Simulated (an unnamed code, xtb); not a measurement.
**Relative energy of two isomers of C5H4OS2**

Structure a: `O=Cc1csc(S)c1`, a singlet. Structure b: `Oc1csccc1=S`, a singlet. Both are isolated molecules in the gas phase, relaxed with r2SCAN-D4/def2-SVP; the shapes shown needn't be the lowest conformers.

a (Å):

| atom | x (Å) | y (Å) | z (Å) |
| --- | --- | --- | --- |
| C | -1.2108 | 1.2956 | 0.6683 |
| C | -0.0080 | 0.8237 | -0.0337 |
| C | 1.1324 | 1.5939 | -0.1948 |
| C | 1.3505 | -0.6829 | -1.1887 |
| C | 0.1231 | -0.4805 | -0.6040 |
| O | -2.2127 | 0.6307 | 0.8201 |
| S | 2.3468 | 0.7555 | -1.0607 |
| S | 1.8684 | -2.0921 | -2.1043 |
| H | -1.1360 | 2.3442 | 1.0656 |
| H | 1.3030 | 2.6086 | 0.1702 |
| H | 2.8999 | -2.4496 | -1.3016 |
| H | -0.6668 | -1.2324 | -0.5645 |

b (Å):

```
atom    x (Å)    y (Å)    z (Å)
   C   0.0313   1.1092  -0.8733
   C   1.0890   0.8874  -1.7260
   C   1.7638  -1.1273  -0.1081
   C   0.6671  -0.7720   0.6313
   C  -0.2223   0.3035   0.3223
   O  -0.8146   2.0962  -1.1258
   S   2.2672  -0.3437  -1.5400
   S  -1.5585   0.7080   1.2558
   H  -1.4747   2.0394  -0.3684
   H   1.2270   1.5233  -2.6045
   H   2.4061  -1.9633   0.1835
   H   0.4442  -1.3505   1.5326
```

Energies in hartree; the thermal terms are from GFN2-xTB frequencies at re-optimised GFN2-xTB minima (ideal gas, soft modes damped towards free rotors, one conformer each, 298.15 K, 1 atm) and include the zero-point energy:

```
                               a            b
E, CCSD(T)/def2-SVP  −1062.288954  −1062.283271
    E, MP2/def2-SVP  −1062.195884  −1062.191197
  E, MP2/def2-TZVPP  −1063.049331  −1063.051529
  zero-point energy      0.071952      0.075755
       H(298 K) − E      0.081134      0.083948
       G(298 K) − E      0.038266      0.043505
```

Task: Correct the CCSD(T) difference for the basis set by the MP2 change, then work out ΔE, ΔE₀, ΔH and ΔG for a → b in kcal/mol (1 Eh = 627.51 kcal/mol) and the equilibrium ratio [b]/[a].

Result: 1. Differences b − a: CCSD(T) +0.005683, MP2 in the small set +0.004687, MP2 in the large set −0.002198 Eh.
2. ΔE = +0.005683 + (−0.002198 − (+0.004687)) = −0.001202 Eh = −0.75 kcal/mol.
3. ΔE₀ = ΔE + ΔZPE = −0.001202 + (+0.003803) Eh = +1.63 kcal/mol.
4. ΔH = ΔE + (+0.002814) Eh = +1.01 kcal/mol.
5. ΔG = ΔE + (+0.005239) Eh = +2.53 kcal/mol, so ΔS = (ΔH − ΔG)/T = −21.4 J/(mol K).
6. kT = 0.9442 mEh, so K = [b]/[a] = exp(−ΔG/kT) = exp(−4.28) ≈ 0.014.

The sums favour a, but ΔE leans on the basis-set step (CCSD(T) alone has the other sign or is under 1 kcal/mol), so the order isn't settled. An error of 1 kcal/mol in ΔG would change K by a factor of 5.4. The basis-set step is large, which makes the value less sure. Mirror images and further conformers aren't counted.

As drawn, b has 1 C–O, 2 C=C, 1 C–S, 1 C–C, 1 C=S, 1 O–H in place of 1 C=O, 3 C∷C, 2 C∷S, 1 S–H (∷ is an aromatic bond). Structure a has a 5-membered ring (with an aromatic ring), b a 6-membered ring.

Other levels gave ΔE = −8.3 (GFN2-xTB); +18.9 (HF/STO-3G, GFN2-xTB geometries); −8.4 (r2SCAN-D4/def2-SVP//GFN2-xTB); −7.9 (r2SCAN-D4/def2-SVP); +7.7 (HF/def2-SVP); +2.9 (MP2/def2-SVP); +3.6 (CCSD(T)/def2-SVP) kcal/mol. The correlated steps freeze 16 core orbitals. Programs: unnamed code, xtb 6.7.1.

Wall-clock times with 12 atoms in the input: unnamed code (10 runs), 0.18 to 42 s each. They ran on 4 threads of Arm Neoverse V2. Each time covers all that its run computed. The hosts were shared, so the times are rough. The unnamed code was a development build.
